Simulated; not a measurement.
Values are calculated unless marked as measured or tabulated.
Lr74+, 29 electrons, occupied as [Ar] 3d10 4s1. Code: a radial shooting solver on a logarithmic mesh with Libxc functionals. Model: non-relativistic Kohn-Sham, TPSS, spin-polarised, spherical densities, point nucleus; open shells are filled with parallel spins first (spin-orbit coupling, left out, can overturn this in heavy ions); meta-GGA in the generalised Kohn-Sham scheme; relativity is left out, which matters for an element this heavy.

Unscreened Slater integrals over Kohn-Sham orbitals (cm^-1). They are taken over the spin-up orbitals.

integral     value
F0(4s,4s)   710990
F0(4s,3d)   898890
G2(4s,3d)    81094
F0(4s,3p)   875700
G1(4s,3p)    92361
F0(4s,3s)   864980
G0(4s,3s)    69488
F0(3d,3d)  1663200
F2(3d,3d)   863270
F4(3d,3d)   559270
F0(3d,3p)  1511000
F2(3d,3p)   719970
G1(3d,3p)   736070
G3(3d,3p)   500890
F0(3d,3s)  1455400
G2(3d,3s)   515360
F0(3p,3p)  1422500
F2(3p,3p)   717230
F0(3p,3s)  1376800
G1(3p,3s)   874570
F0(3s,3s)  1340100

The run behind this took 0.1 s (wall time) on one thread (processor not recorded).
